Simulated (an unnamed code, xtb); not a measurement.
Species: ScF$_{2}$ (charge +1, singlet). SMILES: [F][Sc+][F]

Atoms: Sc1, F2, F3. Bonds: Sc1-F2, Sc1-F3.

Optimised bond lengths (Å) and angles (degrees) at several levels: GFN-FF with xtb; GFN2-xTB with xtb; SVWN5/def2-TZVP with the unnamed code; PBE/def2-TZVP with the unnamed code; r2SCAN/def2-TZVP with the unnamed code; B3LYP-D3(BJ)/def2-TZVP with the unnamed code; PBE0/def2-TZVP with the unnamed code.

| coordinate | GFN-FF | GFN2-xTB | SVWN5/def2-TZVP | PBE/def2-TZVP | r2SCAN/def2-TZVP | B3LYP-D3(BJ)/def2-TZVP | PBE0/def2-TZVP |
|---|---|---|---|---|---|---|---|
| Sc1-F2 | 1.875 | (withheld) | 1.744 | 1.769 | 1.761 | 1.768 | 1.757 |
| F2-Sc1-F3 | 180.0 | (withheld) | 109.6 | 111.7 | 111.7 | 114.2 | 114.4 |

### Question
Fill in the missing entries.

### Answer

- Sc1-F2, GFN2-xTB: 1.770
- F2-Sc1-F3, GFN2-xTB: 133.2
